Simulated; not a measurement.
Question: Valence configurations of Bh (all share [Rn]). Method: non-relativistic Kohn-Sham, r2SCAN, spin-unpolarised, spherical densities, point nucleus; meta-GGA in the generalised Kohn-Sham scheme; relativity is left out, which matters for an element this heavy; computed with a radial shooting solver on a logarithmic mesh with Libxc functionals. Order these by energy: 5f14 6d4 7s2 7p1; 5f14 6d5 7s1 7p1; 5f12 6d7 7s2; 5f12.5 6d5.5 7s2 7p1; 5f13 6d5 7s2 7p1; 5f14 6d5.5 7s1.5; 5f13 6d4 7s2 7p2; 5f14 6d5 7s2; 5f14 6d5 7p2; 5f13.5 6d5.5 7s1 7p1.

Answer: From the lowest, in eV above it: 5f14 6d5.5 7s1.5 0.000; 5f14 6d5 7s2 1.319; 5f14 6d5 7s1 7p1 4.549; 5f14 6d5 7p2 7.737; 5f14 6d4 7s2 7p1 8.496; 5f13.5 6d5.5 7s1 7p1 28.186; 5f13 6d5 7s2 7p1 58.179; 5f13 6d4 7s2 7p2 68.686; 5f12.5 6d5.5 7s2 7p1 85.003; 5f12 6d7 7s2 103.64. NIST lists [Rn] 5f14 6d5 7s2 as the ground configuration; this level of theory puts 5f14 6d5.5 7s1.5 lower, by 1.319 eV. The energies are those of spherical spin-averaged densities, not of single terms. Relativity is left out, which favours d and f over s occupation in heavy atoms.

Cost: 10 timed runs behind this took 0.18 to 0.21 s of wall time each (median 0.2 s), on one thread of Arm Neoverse N1. The hosts were shared with other jobs.
